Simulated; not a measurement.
Reactions of CH₇AlSSi, SMILES `[CH3][AlH][S][SiH3]`.

Program: an electronic-structure code. Geometries: PBE0-D4/def2-TZVP. ΔE: electronic, gas phase. CBS: MP2 limit from def2 TZ/QZ plus the TZ coupled-cluster correction, frozen cores. This one scheme is used for every species. DFT in def2-TZVPP. def2 core potentials past Kr. For Ge, I, Te outer-core shells are correlated without core-valence functions, which leaves a few kJ/mol of doubt a bond. Scalar relativity is left out up to krypton. One conformer a species, not always the lowest.

```
                                                                                 reaction  ωB97M-V (kJ/mol)  PBE0-D4 (kJ/mol)  PBE-D4 (kJ/mol)  HF/CBS(def2) (kJ/mol)  CCSD(T)/CBS(def2) (kJ/mol)
               `[CH3][AlH][S][SiH3]` + `[SiH3][TeH]` → `[CH3][AlH][Te][SiH3]` + `[SiH3]S`                 0                -4               -3                     -1                          -4
`[CH3][AlH][S][SiH3]` + `[OH][Zn][O][SiH3]` → `[SiH3][O][Zn][O][SiH3]` + `[CH3][AlH][SH]`               -44               -34              -27                    -76                         -45
            `[CH3][AlH][S][SiH3]` + `IC1CO1` → `[SiH3][C@H]1O[C@@H]1I` + `[CH3][AlH][SH]`                70                74               70                     73                          70
                               `[CH3][AlH][S][SiH3]` + H₂S → `[CH3][AlH][SH]` + `[SiH3]S`                 6                 7                6                      0                           8
  `[CH3][AlH][S][SiH3]` + `C[O][GeH2][CH3]` → `C[O][GeH]([CH3])[SiH3]` + `[CH3][AlH][SH]`                49                43               38                     57                          48
         `[CH3][AlH][S][SiH3]` + `C=C(N)[SiH3]` → `C=C(N)[SiH2][SiH3]` + `[CH3][AlH][SH]`                61                51               47                     68                          59
                 `[CH3][AlH][S][SiH3]` + `O[SiH2]S` → `O[SiH2]S[SiH3]` + `[CH3][AlH][SH]`                -1                -1               -1                     -1                           0
                              `[CH3][AlH][S][SiH3]` + `BO` → `B[O][AlH][CH3]` + `[SiH3]S`               -14                -4               -4                    -33                         -12
            `[CH3][AlH][S][SiH3]` + `O=C=N[SiH2]F` → `C[SiH](F)N=C=O` + `[AlH2][S][SiH3]`               -11               -11              -10                    -14                         -10
```

Largest T1 diagnostic: 0.016, for `[OH][Zn][O][SiH3]`.

Wall-clock times of runs on species here (3 to 15 atoms): PBE-D4/def2-TZVPP single point (21 runs), 0.2 to 8 s each on 2 to 4 threads, plus one NVIDIA H100 GPU for one of the runs; B97M-V/def2-TZVPP single point (17 runs), 0.55 to 29 s each on 2 to 4 threads, plus one NVIDIA H100 GPU for one of the runs; PBE0-D4/def2-TZVP relaxation (21 runs), 0.6 s to 2.4 min each on 2 to 4 threads, plus one NVIDIA H100 GPU for 2 of the runs; PBE0-D4/def2-TZVP vibrational analysis (17 runs), 2.9 s to 4.6 min each on 2 to 4 threads, plus one NVIDIA H100 GPU for 2 of the runs. They ran on various AMD EPYC, Arm Neoverse and Intel Xeon processors (where recorded). Some hosts and some GPUs were shared, and the program was a development build.
